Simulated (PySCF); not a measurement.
## How methods differ on the fine-structure interval of At(4+)

At(4+) [Xe] 4f14 5d10 6s2 6p1 [6p1/2^1, M_J = 1/2] → At(4+) [Xe] 4f14 5d10 6s2 6p1 [6p3/2^1, M_J = 3/2], as a difference of total energies. Calculation: PySCF 2.14, in x2c-TZVPall-2c (11s11p9d3f, 110 functions); the two-component X2C-1e Hamiltonian. Correlated levels: [Kr] 4d10 4f14 frozen; the 24 highest virtual spinors dropped. "Screened" scales the spin-orbit matrix elements by Boettger's factors to mimic the two-electron term; Breit and QED terms are absent.

```
                    method  fine-structure interval (cm⁻¹)
 GHF (screened spin-orbit)                           37297
GMP2 (screened spin-orbit)                           35404
     GHF (bare spin-orbit)                           38267
```
